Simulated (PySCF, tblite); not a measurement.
Isomers of C7H13NO2, one GFN2-xTB conformer each. Single-point energies are computed at PBE0/pcSseg-1 (PySCF, gas phase, no added dispersion term), electronic only.

**Question.** Rank them by PBE0/pcSseg-1 energy, lowest first (kJ/mol).
A. `[CH3:1][CH2:2][CH2:3][O:4][C@@H:5]1[CH2:6][CH2:7][NH:8][C:9]1=[O:10]` with C1–C2–C3–O4 179°, C2–C3–O4–C5 178°, C3–O4–C5–C6 -175°, O4–C5–C6–C7 -93°, C5–C6–C7–N8 -25°, C6–C7–N8–C9 17°, C7–N8–C9–O10 177°
B. `[CH3:1][NH:2][C:3](=[O:4])/[CH:5]=[CH:6]\[O:7][CH:8]([CH3:9])[CH3:10]` with C1–N2–C3–O4 0°, N2–C3–C5–C6 -2°, C5–C6–O7–C8 -172°, C6–O7–C8–C9 -160°

**Answer.** A (0.0), B (38.4).

As drawn, the higher has a C=C bond outside aromatic rings, which the lower lacks. GFN2-xTB itself gives, in the same order: 0.0, 75.6. Both levels put the same isomer lowest.

**Question.** Which frontier levels, dipoles and rotational constants go with these structures?

**Answer.** 
```csv
SMILES,"HOMO (eV, PBE0/pcSseg-1)",LUMO (eV),dipole (D),"A, B, C (MHz)"
CCCO[C@@H]1CCNC1=O,-6.74,0.60,3.04,"2636, 715.3, 623.3"
CNC(=O)/C=C\OC(C)C,-6.80,-0.44,6.33,"2373, 669.5, 571.0"
```

**Question.** What happens when harmonic zero-point energies from GFN2-xTB frequencies are added?

**Answer.** 
```csv
SMILES,ZPE (kJ/mol),electronic (kJ/mol),with ZPE (kJ/mol)
CCCO[C@@H]1CCNC1=O,512.7,0.0,0.0
CNC(=O)/C=C\OC(C)C,503.4,38.4,29.1
```

The zero-point energies span 9.3 kJ/mol. The order is unchanged.

Wall times with 23 atoms in the input, where recorded: PBE0/pcSseg-1 NMR shielding in PySCF (2 runs), 82 to 95 s each. They ran on one thread of Arm Neoverse N1 (where recorded). Each time covers all that its run computed. Some hosts were shared, so the times are rough.
